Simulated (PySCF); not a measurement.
Metal–ligand bonds in Cd(OCH3)1–Y. Isolated molecules, 0 K electronic values unless said otherwise. One relaxed conformer stands for each flexible species; it need not be the lowest. Multiplicities are imposed; where one is given, others were not computed. Strings in code marks are SMILES.

The HOMO–LUMO gap from two functionals at the same geometries (r2SCAN-D4/def2-SVP), both in PySCF: PBE-D3(BJ)/def2-TZVP and B3LYP-D3(BJ)/def2-TZVP. B3LYP has the VWN-RPA correlation part, as in Gaussian. 

| species | PBE-D3(BJ)/def2-TZVP (eV) | B3LYP-D3(BJ)/def2-TZVP (eV) |
|---|---|---|
| Y = Cl | 3.27 | 5.10 |
| Y = Br ([Cd(OCH3)(Br)]) | 3.20 | 5.01 |
| Y = OH ([Cd(OCH3)(OH)]) | 3.39 | 5.23 |
| Y = NH2 ([Cd(OCH3)(NH2)]) | 3.51 | 5.28 |
| Y = CH3 ([Cd(OCH3)(CH3)]) | 3.94 | 5.69 |
| Y = N(CH3)2 ([Cd(OCH3)(N(CH3)2)]) | 2.74 | 4.35 |

Over these rows, drawn at random from the members with no instability flagged (it was tested for open shells, ions and some series alone), PBE minus B3LYP-D3(BJ): mean -1.77 eV, from -1.84 eV to -1.62 eV.
